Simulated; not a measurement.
Consider the atomization: `CN1[SiH2][SiH]1F` → C• + F• + 6 H• + N• + 2 Si•.

Calculated with an electronic-structure code (gas phase, PBE0-D4/def2-TZVP geometries, no zero-point term in ΔE). CCSD(T)/CBS adds triple-zeta CCSD(T) − MP2 to the extrapolated MP2 energy (def2 sets, frozen cores). This one scheme is used for every species, atoms too. DFT in def2-TZVPP. HSE06 is defined as in plane-wave codes. Open shells (•) are unrestricted, without spin–orbit coupling. Spin–orbit coupling would lower the free atoms: a little for C, F, Si.

`CN1[SiH2][SiH]1F`:

Z-matrix (Å, degrees):
```
C
N 1 1.443
H 1 1.094 2 110.8
H 1 1.095 2 111.5 3 -120.2
H 1 1.093 2 110.7 3 119.6
Si 2 1.750 1 137.9 3 44.5
Si 2 1.703 1 142.3 3 -134.4
H 6 1.490 2 116.1 1 -62.8
H 6 1.489 2 116.8 1 67.6
F 7 1.601 2 118.0 1 -67.5
H 7 1.482 2 118.0 1 58.9
```

CCSD(T)/CBS gives +40.52 eV.

Q: Another level gave +40.38 eV. Which?
A. B97M-V/def2-TZVPP
B. HSE06/def2-TZVPP
C. PBE-D4/def2-TZVPP
D. BLYP-D4/def2-TZVPP

A: D. BLYP-D4 40.38, PBE-D4 41.01, HSE06 40.15, B97M-V 40.65 eV.

Q: What do rigid-rotor, harmonic-oscillator terms from PBE0-D4/def2-TZVP frequencies (298.15 K, 1 bar) make of the CCSD(T)/CBS value? (Estimate.)

A: the program gave: ΔZPE = -1.98 eV, ΔH = +39.02 eV, ΔS = 1150 J/(mol·K), ΔG = +35.47 eV. Open shells count their whole term as degenerate.

Largest T1 diagnostic among the species: 0.013.

From BLYP to BHLYP (50 % exact exchange), in def2-TZVPP and without D4, ΔE moves by −0.77 eV: exact exchange takes away binding that semilocal exchange gives to molecules. In def2-TZVPP, CCSD(T) changes the Hartree–Fock value by +10.18 eV (the triples alone add +0.60 eV) and MP2 changes it by +10.78 eV; breaking electron pairs costs correlation energy, which Hartree–Fock lacks. Leaving LDA and LC-ωPBE aside and taking each functional with its dispersion term where it has one, the values, not all of them listed here, spread over 1.62 eV, from BHLYP-D4 to PBE-D4. LDA lies +5.36 eV from PBE without D4, its usual overbinding.

For atomizations the MP2-based limit and the directly extrapolated one differ by several kJ/mol either way, and by 10 to 25 for some Ge, Se and Sn compounds, so smaller differences from it don't rank the levels.

Wall times of runs on species here (11 atoms): BLYP-D4/def2-TZVPP single point, 2.2 s; PBE-D4/def2-TZVPP single point, 2.9 s; BHLYP-D4/def2-TZVPP single point, 3.5 s; B97M-V/def2-TZVPP single point, 10 s; PBE0-D4/def2-TZVP relaxation, 42 s; CCSD(T)/def2-TZVPP single point, 3 min. They ran on 4 threads of Arm Neoverse V1 (where recorded). Some hosts were shared with other jobs. The program was a development build.
